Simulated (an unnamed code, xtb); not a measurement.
**Relative energy of two structures of BeH6SSiSn**

Structure X: a singlet given by its coordinates. Structure Y: a singlet given by its coordinates. Both are isolated molecules in the gas phase, relaxed with BLYP-D3(BJ)/def2-SVP.

X (Å):

```xyz
10

Be   -1.4921   -0.7135   -0.8559
S    -1.4560    1.2879   -0.2192
Si    0.7402    1.3944   -0.1390
Sn   -2.0553   -0.3190    1.8935
H    -1.1334   -1.2995   -2.0103
H     1.3274    0.0285   -0.2968
H     1.1270    1.9745    1.1841
H     1.1890    2.2911   -1.2505
H    -2.0478   -1.4921    0.2872
H    -0.2860   -0.7096    2.0160
```

Close contacts (Å): Be1–S2 2.10, Be1–Sn4 2.83, S2–Si3 2.20, S2–Sn4 2.72, Be1–H5 1.34, Be1–H9 1.49, Si3–H6 1.50, Si3–H7 1.50, Si3–H8 1.50, Sn4–H9 1.99, Sn4–H10 1.82.

Y (Å):

```xyz
10

Be   -0.4970   -0.7969    1.0276
S    -1.5792    1.6587   -1.4066
Si    0.3945    0.9662   -0.9846
Sn   -2.6721    0.6894    0.7188
H     0.3463   -0.4434   -0.3463
H     1.2087    0.7481   -2.2233
H     1.1574    1.8008   -0.0058
H     0.2634   -1.6631    1.7262
H    -1.8096   -1.0884    0.3564
H    -0.8741    0.5713    1.5804
```

Close contacts (Å): Be1–Sn4 2.65, S2–Si3 2.13, S2–Sn4 2.58, Be1–H5 1.65, Be1–H8 1.35, Be1–H9 1.50, Be1–H10 1.52, Si3–H5 1.55, Si3–H6 1.50, Si3–H7 1.50, Sn4–H9 2.01, Sn4–H10 2.00.

Energies in hartree; the thermal terms are from BLYP-D3(BJ)/def2-SVP harmonic frequencies (ideal gas, rigid rotor, one conformer each, 298.15 K, 1 atm) and include the zero-point energy:

|  | X | Y |
| --- | --- | --- |
| E, CCSD(T)/def2-SVP | −918.206771 | −918.197978 |
| E, MP2/def2-SVP | −918.129944 | −918.120497 |
| E, MP2/def2-TZVPP | −918.732973 | −918.727427 |
| zero-point energy | 0.048195 | 0.049955 |
| H(298 K) − E | 0.057276 | 0.058145 |
| G(298 K) − E | 0.014302 | 0.017500 |

Task: Correct the CCSD(T) difference for the basis set by the MP2 change, then work out ΔE, ΔE₀, ΔH and ΔG for X → Y in kcal/mol (1 Eh = 627.51 kcal/mol) and the equilibrium ratio [Y]/[X].

Result: 1. Differences Y − X: CCSD(T) +0.008793, MP2 in the small set +0.009447, MP2 in the large set +0.005546 Eh.
2. ΔE = +0.008793 + (+0.005546 − (+0.009447)) = +0.004892 Eh = +3.07 kcal/mol.
3. ΔE₀ = ΔE + ΔZPE = +0.004892 + (+0.001760) Eh = +4.17 kcal/mol.
4. ΔH = ΔE + (+0.000869) Eh = +3.62 kcal/mol.
5. ΔG = ΔE + (+0.003198) Eh = +5.08 kcal/mol, so ΔS = (ΔH − ΔG)/T = −20.5 J/(mol K).
6. kT = 0.9442 mEh, so K = [Y]/[X] = exp(−ΔG/kT) = exp(−8.57) ≈ 1.9 × 10^−4.

Structure X is favoured at this temperature. An error of 1 kcal/mol in ΔG would change K by a factor of 5.4. Mirror images and further conformers aren't counted.

Other levels gave ΔE = +3.7 (BLYP-D3(BJ)/def2-SVP); +10.9 (HF/def2-SVP); +5.9 (MP2/def2-SVP); +5.5 (CCSD(T)/def2-SVP) kcal/mol. The correlated steps freeze 14 core orbitals; the filled d shell of Sn is correlated; the last core shell of Be is correlated, in a basis made for valence electrons. Atoms past krypton carry core potentials in the def2 sets, without spin–orbit terms. Programs: unnamed code.

Hardware: 14 runs behind this (inputs of 10 atoms), on 2 threads of Arm Neoverse V1. The unnamed code was a development build.
